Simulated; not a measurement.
Nudged elastic band run: AlFH3Sb

The input (input.yaml):

```yaml
crystal:
  periodic: [false, false, false]
  atoms:
    - { symbol: F, position_ang: [-1.152105, -1.586614, 1.247569] }
    - { symbol: Al, position_ang: [-0.309474, -1.013226, -0.072099] }
    - { symbol: Sb, position_ang: [1.312494, 0.99936, 0.327846] }
    - { symbol: H, position_ang: [-0.562435, -1.81811, -1.431033] }
    - { symbol: H, position_ang: [0.779973, 1.577728, -1.21256] }
    - { symbol: H, position_ang: [-0.026353, 1.776961, 1.094076] }
basis:
  gaussian: { orbitals: def2-SVP }
hamiltonian:
  xc: lda
neb:
  order_check: false
  images: 5
  f_tol: 0.03
  max_iterations: 60
  final_atoms:
    - { symbol: F, position_ang: [-1.13222512, -1.59306241, 1.25612798] }
    - { symbol: Al, position_ang: [-0.52639911, -0.9100573, -0.13888713] }
    - { symbol: Sb, position_ang: [-0.08518725, 1.66752793, -0.0984055] }
    - { symbol: H, position_ang: [-0.34250176, -1.92336051, -1.36212976] }
    - { symbol: H, position_ang: [1.31744682, 1.32773818, -1.05107819] }
    - { symbol: H, position_ang: [0.81096641, 1.36731312, 1.34817162] }
  initial_path:
    images:
      - { positions_ang: [[-1.152105, -1.586614, 1.247569], [-0.309474, -1.013226, -0.072099], [1.312494, 0.99936, 0.327846], [-0.562435, -1.81811, -1.431033], [0.779973, 1.577728, -1.21256], [-0.026353, 1.776961, 1.094076]] }
      - { positions_ang: [[-1.18432772, -1.61973861, 1.28637222], [-0.35484496, -1.00554524, -0.07580209], [1.09731815, 1.12898184, 0.23244425], [-0.4967128, -1.80173252, -1.44225186], [0.91952258, 1.501257, -1.34979805], [0.06114474, 1.73287653, 1.30283452]] }
      - { positions_ang: [[-1.21655044, -1.65286322, 1.32517544], [-0.40021591, -0.99786448, -0.07950518], [0.88214231, 1.25860368, 0.13704249], [-0.4309906, -1.78535505, -1.45347071], [1.05907217, 1.424786, -1.48703609], [0.14864248, 1.68879207, 1.51159305]] }
      - { positions_ang: [[-1.24877316, -1.68598782, 1.36397866], [-0.44558687, -0.99018372, -0.08320827], [0.66696646, 1.38822552, 0.04164074], [-0.3652684, -1.76897757, -1.46468957], [1.19862175, 1.348315, -1.62427414], [0.23614022, 1.6447076, 1.72035157]] }
      - { positions_ang: [[-1.20992381, -1.65501269, 1.32802843], [-0.47252428, -0.96347491, -0.10176789], [0.41624856, 1.48132632, -0.00504134], [-0.35767952, -1.82043855, -1.43050296], [1.23823011, 1.34145606, -1.43320882], [0.42774895, 1.55224277, 1.59629159]] }
      - { positions_ang: [[-1.17107447, -1.62403755, 1.2920782], [-0.4994617, -0.93676611, -0.12032751], [0.16553065, 1.57442712, -0.05172342], [-0.35009064, -1.87189953, -1.39631636], [1.27783847, 1.33459712, -1.24214351], [0.61935768, 1.45977794, 1.4722316]] }
      - { positions_ang: [[-1.13222512, -1.59306241, 1.25612798], [-0.52639911, -0.9100573, -0.13888713], [-0.08518725, 1.66752793, -0.0984055], [-0.34250176, -1.92336051, -1.36212976], [1.31744682, 1.32773818, -1.05107819], [0.81096641, 1.36731312, 1.34817162]] }
```

Run as:

```bash
$ dft run input.yaml --threads 1 --pin off --max-ram 2048MiB --backend cpu --events-out ev --progress --plain --runs-dir out
```

Output, in part (warnings, iteration lines, the closing report on the highest movable image, with atoms numbered from 0):

```
NEB end point (image 0): max|allowed force component| = 9.396e-3 eV/Å (the criterion of neb.relax_end_points is 1.000e-2)
NEB end point (image 6): max|allowed force component| = 5.673e-3 eV/Å (the criterion of neb.relax_end_points is 1.000e-2)
NEB iter   1: max|band force component| = 2.909e0 eV/Å  barrier→ = 2.7835 eV  barrier← = 2.7837 eV  Δτ_max = 0.1780 Å  (192 SCF iters)
NEB iter   2: max|band force component| = 2.269e0 eV/Å  barrier→ = 2.2113 eV  barrier← = 2.2114 eV  Δτ_max = 0.2000 Å  (161 SCF iters)
NEB iter   3: max|band force component| = 8.861e-1 eV/Å  barrier→ = 1.5296 eV  barrier← = 1.5297 eV  Δτ_max = 0.2000 Å  (152 SCF iters)
NEB iter   4: max|band force component| = 4.037e-1 eV/Å  barrier→ = 1.1305 eV  barrier← = 1.1307 eV  CI = image 3  Δτ_max = 0.1991 Å  (135 SCF iters)
NEB iter   5: max|band force component| = 1.515e-1 eV/Å  barrier→ = 0.9671 eV  barrier← = 0.9672 eV  CI = image 3  Δτ_max = 0.0769 Å  (133 SCF iters)
NEB iter   6: max|band force component| = 7.240e-2 eV/Å  barrier→ = 0.9494 eV  barrier← = 0.9495 eV  CI = image 3  Δτ_max = 0.0160 Å  (133 SCF iters)
NEB iter   7: max|band force component| = 4.887e-2 eV/Å  barrier→ = 0.9486 eV  barrier← = 0.9488 eV  CI = image 3  Δτ_max = 0.0041 Å  (139 SCF iters)
NEB iter   8: max|band force component| = 3.877e-2 eV/Å  barrier→ = 0.9485 eV  barrier← = 0.9487 eV  CI = image 3  Δτ_max = 0.0017 Å  (106 SCF iters)
NEB iter   9: max|band force component| = 9.394e-3 eV/Å  barrier→ = 0.9485 eV  barrier← = 0.9486 eV  CI = image 3  Δτ_max = 0.0000 Å  (218 SCF iters)
Total energy: -15839.93017052 eV, -582.1066970763 hartree
Atom 0 at    -1.264558    -1.775654     1.268334 Å, force     0.000009     0.000269    -0.000097 eV/Å
Atom 1 at    -0.533781    -1.197317    -0.107267 Å, force    -0.002713    -0.006114    -0.001975 eV/Å
Atom 2 at     0.491735     1.037935     0.059831 Å, force     0.002404     0.009370     0.006387 eV/Å
Atom 3 at    -0.491408    -2.023998    -1.455818 Å, force     0.001509     0.001927    -0.000255 eV/Å
Atom 4 at     1.285654     1.825039    -1.195923 Å, force    -0.001896    -0.004000    -0.000990 eV/Å
Atom 5 at     0.554458     2.070095     1.384642 Å, force     0.000687    -0.001453    -0.003069 eV/Å
Dipole moment:     0.152359     0.184868    -0.191914 e Å
```

It converged. A vibrational analysis at the climbing image gives one clearly imaginary mode, 484i cm⁻¹: a first-order saddle point.

Final band (atoms are numbered from 1 in the order of the input):

| image | path coordinate (Å) | energy (kJ/mol) | height of Sb3 over the plane of its neighbours (Å) |
| --- | --- | --- | --- |
| 0 | 0.00 | 0.0 | 1.14 |
| 1 | 0.50 | 8.5 | 0.96 |
| 2 | 1.00 | 48.0 | 0.56 |
| 3 | 1.49 | 91.5 | 0.00 |
| 4 | 1.99 | 47.6 | -0.57 |
| 5 | 2.50 | 8.3 | -0.97 |
| 6 | 3.00 | 0.0 | -1.14 |

Time of the run: 62 s on 1 CPU thread of a shared host.
